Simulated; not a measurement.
`C[SiH]1[NH][AlH]1`. Total charge 0; spin multiplicity 1.

```tsv
atom	x (Å)	y (Å)	z (Å)
C1	0.924	-0.382	1.374
Si2	-0.018	-0.609	-0.229
N3	-0.187	0.803	-1.268
Al4	-1.909	0.491	-0.954
H5	0.816	-1.269	2.004
H6	1.991	-0.248	1.173
H7	0.564	0.484	1.933
H8	0.564	-1.814	-0.898
H9	0.513	1.357	-1.739
H10	-3.259	1.188	-1.394
```

Q: What are the harmonic wavenumbers in cm⁻¹ at PBE0-D4/def2-TZVP (finite differences of forces, unscaled)? (Estimate.)

A: The calculation gave: 142, 162, 219, 396, 420, 481, 578, 628, 662, 711, 731, 772, 883, 921, 957, 1265, 1443, 1446, 1931, 2151, 3040, 3118, 3142, 3599.

Q: Is this a minimum?

A: Yes, all 24 modes are real.

Q: Give the ideal-gas thermochemistry at 298.15 K and 1 bar (rigid rotor, harmonic oscillator; point group C1, symmetry number 1).

A: Zero-point energy 178.2 kJ/mol; H(298) − E = 197.5 kJ/mol; entropy 324.4 J/(mol·K), of which translation 164.6, rotation 108.1, vibration 51.7; G(298) − E = 100.8 kJ/mol.

Wall-clock times of runs on this molecule (10 atoms): PBE0-D4/def2-TZVP relaxation, 26 s; PBE0-D4/def2-TZVP vibrational analysis, 2.3 min. They ran on 2 threads of Arm Neoverse V2. The hosts were shared, so the times are rough. The program was a development build.
